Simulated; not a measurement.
Values are calculated unless marked as measured or tabulated.
The gadolinium ion Gd8+, configuration [Kr] 4d10 4f6 5s2 5p2. Code: a radial shooting solver on a logarithmic mesh with Libxc functionals. Model: scalar-relativistic Kohn-Sham, exchange-only B88, spin-unpolarised, spherical densities, finite nucleus; Fermi nuclear charge, rms radius 5.1569 fm.

Normalised radial functions P(r) = r R(r), r in bohr:

```
   r/bohr * 3d, o 4p, + 4f (the largest magnitude, 2.15, reaches the edge; | marks zero, & curves that meet)
 0.002031                             &
 0.002688                             &
 0.003528                             &
  0.00463                             &
 0.006078                             &o
 0.007978                             &o
  0.01047                             & o
  0.01374                             & o
  0.01804                             +*  o
  0.02387                             +*   o
  0.03133                             + *   o
  0.04113                             +   *  o
  0.05398                             +      &
  0.07085                             +    o      *
    0.093                             |&               *
   0.1221                       o     | +                    *
   0.1602                   o         |  +                       *
    0.212                   o         |     +                    *
   0.2783                           o |        +           *
   0.3653                             |         o +*
   0.4794                             |     *       +   o
   0.6293                             | *           +   o
    0.826                             *          o+
    1.084                             *    o   +
    1.423                             *o   +
    1.883                             & +
    2.472                             &+
    3.244                             &
    4.258                             &
```

3d: eigenvalue -1297.6 eV, 0 radial nodes, <r> = 0.221 bohr, 90 % of the charge inside 0.344 bohr. 4p: eigenvalue -392.33 eV, 2 radial nodes at r = 0.0955, 0.289 bohr, <r> = 0.583 bohr, 90 % of the charge inside 0.847 bohr. 4f: eigenvalue -121.52 eV, 0 radial nodes, <r> = 0.755 bohr, 90 % of the charge inside 1.23 bohr.

Timing: the run behind this needed 0.16 s of wall time on one thread (processor not recorded).
